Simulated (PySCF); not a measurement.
Intended: Br3Sb, singlet, geometry from GFN2-xTB (all electrons, no relativity), PySCF with HF/STO-3G.

PySCF was given this input:
```python
from pyscf import gto, scf

mol = gto.M(
    atom='''
Sb   -0.00413985   -0.01064399    0.88516115
Br    0.53481106   -2.11563932
Br    1.57237210    1.52686154   -0.40429270
Br   -2.10115080    0.60428760   -0.43256745
''',
    basis='sto-3g',
    charge=0,
    spin=0,
    verbose=4,
)

mf = scf.RHF(mol)
mf.kernel()
mf.analyze()
```

It wrote (shortened):

```
Traceback (most recent call last):
  File "input.py", line 3, in <module>
  File "site-packages/pyscf/gto/mole.py", line 119, in M
  File "site-packages/pyscf/gto/mole.py", line 2558, in build
  File "site-packages/pyscf/gto/mole.py", line 394, in format_atom
  File "site-packages/pyscf/gto/mole.py", line 394, in <listcomp>
  File "site-packages/pyscf/gto/mole.py", line 372, in str2atm
ValueError: Coordinates error in Br    0.53481106   -2.11563932
```

Task: Diagnose this run.

Result: The z coordinate of atom 2 was lost. The program stops before any SCF cycle: `ValueError: Coordinates error in Br    0.53481106   -2.11563932`. Mend: give three coordinates.
```diff
     atom='''
-Sb   -0.00413985   -0.01064399    0.88516115
-Br    0.53481106   -2.11563932
-Br    1.57237210    1.52686154   -0.40429270
-Br   -2.10115080    0.60428760   -0.43256745
+Sb   -0.004140   -0.010644    0.885161
+Br    0.534811   -2.115639   -0.452946
+Br    1.572372    1.526862   -0.404293
+Br   -2.101151    0.604288   -0.432567
 ''',
```
The mended run converges to -13885.50488 Eh.
